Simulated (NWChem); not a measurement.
System: C₃H₁₁AlO; SMILES of its parts O.[CH3][Al]([CH3])[CH3]

```xyz
16

Al     0.0282    -0.0571    -0.2407
C      2.0138    -0.0798    -0.2347
H      2.3944    -0.1182    -1.2712
H      2.4438    -0.9640     0.2700
H      2.4714     0.8174     0.2196
C     -0.9138    -1.7082    -0.7674
H     -0.4804    -2.6120    -0.3058
H     -0.8597    -1.8594    -1.8603
H     -1.9863    -1.6886    -0.5080
C     -0.8601     1.6800    -0.6106
H     -0.3558     2.5488    -0.1505
H     -1.9206     1.7086    -0.3006
H     -0.8656     1.8777    -1.6977
O     -0.2163    -0.0183     1.8097
H     -0.6762     0.7841     2.0906
H      0.6377    -0.0202     2.2624
```
Atoms are numbered in this order, from 1.

Level: PBE0/def2-SVP (NWChem), optimised geometry, unscaled harmonic frequencies. 

**Question.** List the harmonic frequencies with IR intensities, and the thermochemistry.

**Answer.** 
```tsv
frequency (cm⁻¹)	IR intensity (km/mol)
89	9.4
96	18.5
107	0.9
109	0.1
133	6.9
140	14.5
167	0.8
176	1.0
179	21.7
351	16.8
424	299.7
485	0.0
519	3.4
561	0.0
582	10.8
600	3.5
640	17.4
667	3.9
714	126.6
748	200.6
755	203.3
1210	43.1
1212	51.9
1214	10.8
1423	0.2
1423	0.6
1426	0.3
1434	0.5
1436	2.6
1437	2.7
1606	82.6
3023	15.6
3024	8.5
3033	7.7
3114	11.5
3115	28.0
3116	0.0
3117	31.2
3124	18.5
3133	18.7
3827	72.0
3925	143.6
```

| Property | Value |
|---|---|
| zero-point energy | 82.3 kcal/mol |
| thermal correction to the enthalpy at 298.15 K (with zero-point energy) | 89.9 kcal/mol |
| heat capacity Cv | 37.2 cal/(mol K) |
| entropy at 298.15 K and 1 atm (symmetry number 1) | 99.8 cal/(mol K) |
| dipole moment | 4.19 D |

Rigid rotor and harmonic oscillator; modes under 100 cm⁻¹ make the entropy uncertain.
